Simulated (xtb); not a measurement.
xtb was given this input:
```
$ xtb mol.xyz --gfn 2 --ohess --json

# file mol.xyz
4

B      0.01808306    -0.01978242    -0.03760993
Br    -1.50731106    -1.11118164    -0.13755349
Br     0.01971195     1.66670358    -0.86448993
Br     1.48501581    -0.55269588     1.00741627
```

The optimiser stopped after one step, short of the planar minimum: boron still sits slightly out of the plane of the bromines. The values below, frequencies included, are for that geometry.

Question: Predict the HOMO-LUMO gap from GFN2-xTB run with xtb.

Answer: 3.84 eV

Question: Estimate the zero-point energy that GFN2-xTB returns for this input.

Answer: 3.4 kcal/mol

Question: Give the total energy at the end of the optimisation at the level GFN2-xTB.

Answer: -13.5704 Eh

Question: Give the harmonic frequencies (imaginary ones negative) at the level GFN2-xTB.

Answer: 140, 140, 268, 327, 748, 748 cm⁻¹
